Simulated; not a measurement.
Consider the formal hydrolysis of a C–O bond: `BSC(O)OC` + H₂O → `BSC(O)O` + CH₃OH.

Calculated with an electronic-structure code (gas phase, PBE0-D4/def2-TZVP geometries, no zero-point term in ΔE). CBS: MP2 limit from def2 TZ/QZ plus the TZ coupled-cluster correction, frozen cores. This one scheme is used for every species. DFT in def2-TZVPP. B3LYP here is the variant with VWN-RPA as its local correlation; programs differ in this. Each species was taken in one conformer, which may not be the lowest.

`BSC(O)OC`:

Cartesian coordinates in Å:
```
B -2.272 -0.519 -0.382
S -0.727 -1.339 -0.461
C 0.334 -0.391 0.762
O 0.677 -1.180 1.824
O 1.482 0.059 0.146
C 1.285 1.111 -0.773
H -2.417 0.435 0.323
H -3.152 -0.950 -1.061
H -0.296 0.426 1.131
H 1.338 -1.817 1.528
H 2.273 1.422 -1.107
H 0.780 1.959 -0.295
H 0.695 0.783 -1.634
```

H₂O:

```xyz
3

O    -0.059    0.383   -0.036
H     0.701   -0.057    0.350
H    -0.642   -0.326   -0.314
```

`BSC(O)O`:

```xyz
10

B     1.519    0.071   -1.323
S     0.058    0.899   -0.819
C    -0.483   -0.072    0.689
O    -1.739   -0.616    0.459
O    -0.548    0.710    1.805
H     1.919   -0.876   -0.715
H     2.075    0.493   -2.289
H     0.295   -0.823    0.851
H    -1.749   -1.033   -0.407
H    -1.346    1.248    1.750
```

CH₃OH:

```xyz
6

C    -0.023    0.110    0.338
O     0.168    0.224   -1.054
H     0.099    1.109    0.759
H     0.716   -0.550    0.809
H    -1.028   -0.247    0.595
H     0.067   -0.645   -1.447
```

(1) Is it downhill or uphill in electronic energy at CCSD(T)/CBS, and by how much? (An estimate is asked.)

(2) What do these levels give: PBE-D4, B3LYP-D4, r2SCAN, B3LYP, MP2/def2-TZVPP, SCS-MP2/def2-TZVPP, CCSD(T)/def2-TZVPP, HF/def2-QZVPP, SCS-MP2/def2-QZVPP, HF/CBS(def2), MP2/CBS(def2), CCSD/CBS(def2)? (An estimate is asked.)

Largest T1 diagnostic among the species: 0.014.

Results:

(1) Computed: Uphill: ΔE = +20.3 kJ/mol.

(2) The calculation gave: PBE-D4 15.2, B3LYP-D4 16.4, r2SCAN 14.3, B3LYP 8.9, MP2/def2-TZVPP 21.7, SCS-MP2/def2-TZVPP 17.9, CCSD(T)/def2-TZVPP 18.7, HF/def2-QZVPP 7.1, SCS-MP2/def2-QZVPP 18.8, HF/CBS(def2) 7.1, MP2/CBS(def2) 23.3, CCSD/CBS(def2) 18.1 kJ/mol.

The D4 term adds +7.4 kJ/mol with B3LYP and +4.4 kJ/mol with PBE0; it sums over pairs of atoms, weighted by their polarisabilities, and B3LYP, whose exchange is more repulsive, gets the larger term. In def2-TZVPP, CCSD(T) changes the Hartree–Fock value by +12.0 kJ/mol (the triples alone add +2.2 kJ/mol) and MP2 changes it by +15.0 kJ/mol.

Wall times of runs on species here (3 to 13 atoms): PBE-D4/def2-TZVPP single point (4 runs), 0.25 to 6 s each on 2 to 4 threads, plus one NVIDIA H100 GPU for one of the runs; B3LYP-D4/def2-TZVPP single point (4 runs), 0.25 to 7 s each on 2 to 4 threads, plus one NVIDIA H100 GPU for one of the runs; PBE0-D4/def2-TZVP vibrational analysis (2 runs), 0.8 to 29 s each on 2 threads; CCSD(T)/def2-QZVPP single point (2 runs), 1.4 to 87 s each on 2 threads. They ran on AMD EPYC 7R13 or Arm Neoverse V1 (where recorded). Some hosts and some GPUs were shared with other jobs. The program was a development build.
